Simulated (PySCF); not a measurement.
wavenumber (cm⁻¹), absorption (km/mol per cm⁻¹) and a bar:
```
        0      0.007 
       16      0.009 
       32      0.011 
       48      0.013 
       64      0.018 
       80      0.025 
       96      0.039 
      112      0.073 
      128      0.180 #
      144      0.616 ##
      160      0.430 ##
      176      0.132 #
      192      0.060 
      207      0.035 
      223      0.024 
      239      0.019 
      255      0.015 
      271      0.014 
      287      0.012 
      303      0.012 
      319      0.012 
      335      0.012 
      351      0.012 
      367      0.012 
      383      0.013 
      399      0.013 
      415      0.014 
      431      0.015 
      447      0.017 
      463      0.018 
      479      0.020 
      495      0.022 
      511      0.025 
      527      0.028 
      543      0.033 
      559      0.038 
      575      0.044 
      590      0.053 
      606      0.064 
      622      0.080 
      638      0.102 
      654      0.134 #
      670      0.186 #
      686      0.276 #
      702      0.453 ##
      718      0.873 ###
      734      2.245 #########
      750      7.503 ##############################
      766      4.413 ##################
      782      1.854 #######
      798      2.512 ##########
      814      1.993 ########
      830      0.693 ###
      846      0.346 #
      862      0.213 #
      878      0.146 #
      894      0.108 
      910      0.083 
      926      0.066 
      942      0.054
```

This is the computed harmonic infrared spectrum of singlet ThO2, Lorentzian lines of 24 cm⁻¹ full width. All numbers come from BP86/[Th Stuttgart RSC 1997 with ECP60, O def2-TZVP], scalar-relativistic core potentials, density fitting, no spin–orbit coupling, PySCF.

Q: Which bands make it up, and how are they assigned?

A: In C2v symmetry, counting bands above 1 % of the strongest: 149 cm⁻¹ (a1, bend, 28 km/mol); 754 cm⁻¹ (b2, stretch, 311 km/mol); 805 cm⁻¹ (a1, stretch, 98 km/mol).

Other isomers or separated fragments may lie lower. With an element this heavy the missing spin–orbit coupling can shift these numbers.

Run time: the PySCF run behind this (3 atoms in its input) needed 42 s of wall time on 4 threads (processor not recorded).
